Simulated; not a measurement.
CH4OSSi, SMILES `O=CS[SiH3]`. Total charge 0; spin multiplicity 1.

Cartesian coordinates in Å:
```
O 0.992 -1.505 -0.013
C 1.339 -0.625 -0.751
S 0.527 0.934 -0.911
Si -1.012 0.509 0.548
H 2.216 -0.708 -1.415
H -0.409 0.283 1.880
H -1.832 -0.641 0.110
H -1.821 1.752 0.551
```

Problem. List the harmonic frequencies (cm⁻¹, unscaled) at PBE0-D4/def2-TZVP. (Estimate.)

Solution. Computed: 132, 184, 224, 451, 508, 609, 646, 771, 900, 934, 940, 952, 1362, 1769, 2243, 2262, 2272, 2987.

Problem. Is this a minimum?

Solution. Yes, all 18 modes are real.

Problem. Give the ideal-gas thermochemistry at 298.15 K and 1 bar (rigid rotor, harmonic oscillator; point group Cs, symmetry number 1).

Solution. Zero-point energy 120.5 kJ/mol; H(298) − E = 137.9 kJ/mol; entropy 316.4 J/(mol·K), of which translation 165.3, rotation 108.8, vibration 42.3; G(298) − E = 43.5 kJ/mol.

Wall times of runs on this molecule (8 atoms): PBE0-D4/def2-TZVP relaxation, 38 s; PBE0-D4/def2-TZVP vibrational analysis, 1.9 min. They ran on 2 threads of Arm Neoverse V1. The hosts were shared, so the times are rough. The program was a development build.
